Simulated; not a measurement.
Reactions of GaH5Sn (`[GaH2][SnH3]`).

Gas-phase electronic energies from the program, PBE0-D4/def2-TZVP geometries. CCSD(T)/CBS is the MP2 limit (def2-TZVPP, def2-QZVPP) plus CCSD(T) − MP2 in def2-TZVPP, frozen cores. This one scheme is used for every species. No spin–orbit coupling; open shells (•) take unrestricted orbitals. Elements past krypton have def2 core potentials. For Ga, I, Se, Sn outer-core shells are correlated without core-valence functions, which leaves a few kJ/mol of doubt a bond. Scalar relativity is left out up to krypton. One conformer a species, not always the lowest.

Order these by ΔE at CCSD(T)/CBS, lowest first. (Estimate.)
A. `[GaH2][SnH3]` + `C=C` → `C=[CH][SnH3]` + `[GaH3]`
B. `[GaH2][SnH3]` + `B1CN1` → `[GaH2][N]1BC1` + `[SnH4]`
C. `[GaH2][SnH3]` + HI → `[GaH2][I]` + `[SnH4]`
D. `[GaH2][SnH3]` + `C[SeH]` → `C[Se][GaH2]` + `[SnH4]`
E. `[GaH2][SnH3]` + `N=C=O` → `O=C=[N][SnH3]` + `[GaH3]`
F. `[GaH2][SnH3]` + `C=N` → `C=[N][SnH3]` + `[GaH3]`
G. `[GaH2][SnH3]` + `OCO` → `OC[O][SnH3]` + `[GaH3]`
H. `[GaH2][SnH3]` → `[GaH2]`• + `[SnH3]`•

C (-20.7 kcal/mol), D (-14.4 kcal/mol), B (-3.4 kcal/mol), E (+2.4 kcal/mol), G (+12.1 kcal/mol), F (+16.2 kcal/mol), A (+18.4 kcal/mol), H (+69.4 kcal/mol).

Largest T1 diagnostic: 0.018, for `N=C=O`.

Wall-clock times of runs on species here (2 to 10 atoms): PBE0-D4/def2-TZVPP single point (19 runs), 0.35 to 4.2 s each; PBE0-D4/def2-TZVP vibrational analysis (16 runs), 3.6 s to 3.1 min each. They ran on 2 to 4 threads of various AMD EPYC, Arm Neoverse and Intel Xeon processors (where recorded). Some hosts were shared with other jobs. The program was a development build.
